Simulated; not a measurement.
Values are calculated unless marked as measured or tabulated.
Species: Tl I. Configuration: [Hg] 6p1.

Level of theory: scalar-relativistic Kohn-Sham, TASK exchange with Perdew-Wang LDA correlation, spin-polarised, spherical densities, finite nucleus; open shells are filled with parallel spins first (spin-orbit coupling, left out, can overturn this in heavy ions); meta-GGA in the generalised Kohn-Sham scheme; Fermi nuclear charge, rms radius 5.4759 fm (a radial shooting solver on a logarithmic mesh with Libxc functionals).

Energy parts (hartree):
total: -20240.8966
kinetic: 22782.9788
electron-nucleus: -50472.8816
Hartree: 7825.0071
exchange-correlation: -376.0009

Orbitals (lengths in bohr, moments of r in powers of bohr):
orbital	occ.	eigenvalue (hartree)	<1/r>
1s up	1	-3149.199	99.36
1s down	1	-3149.199	99.36
2s down	1	-562.1197	23.34
2s up	1	-562.1196	23.34
2p up	3	-483.6057	20.59
2p down	3	-483.6056	20.59
3s up	1	-134.6667	8.657
3s down	1	-134.6666	8.657
3p up	3	-111.9952	7.852
3p down	3	-111.9951	7.852
3d up	5	-88.38491	7.371
3d down	5	-88.38487	7.371
4s up	1	-30.32792	3.720
4s down	1	-30.32777	3.720
4p up	3	-22.85758	3.351
4p down	3	-22.85739	3.351
4d up	5	-14.04555	3.009
4d down	5	-14.04532	3.009
5s up	1	-4.98438	1.550
5s down	1	-4.98418	1.550
4f up	7	-4.26765	2.606
4f down	7	-4.26739	2.606
5p down	3	-2.91866	1.321
5p up	3	-2.91797	1.322
5d up	5	-0.59814	0.9540
5d down	5	-0.59619	0.9599
6s up	1	-0.39893	0.5139
6s down	1	-0.36390	0.5418
6p up	1	-0.09247	0.3592

The highest occupied level is 6p up at -2.516 eV. The spin density at the nucleus is -29.83 e/bohr^3 (1s -0.93, 2s 0.05, 3s 0.05, 4s -0.03, 5s 0.93, 6s -29.90). Summed over all electrons, <r^2> = 68.00 bohr^2, which gives a Langevin (diamagnetic) susceptibility term of -53.9 x 10^-6 cm^3/mol. The density falls to 0.001 e/bohr^3 at r = 4.54 bohr. For comparison, the ionisation energy in NIST's Atomic Spectra Database is 6.108 eV (measured). In exact Kohn-Sham theory the highest level is minus the ionisation energy, but local and semilocal functionals leave it too shallow, through self-interaction and a potential that decays too fast; potentials with the right tail come closer. The electron density at the nucleus is 2.732e+06 e/bohr^3 (large components only).

The calculation behind this needed 0.45 s of wall time on one thread (processor not recorded).
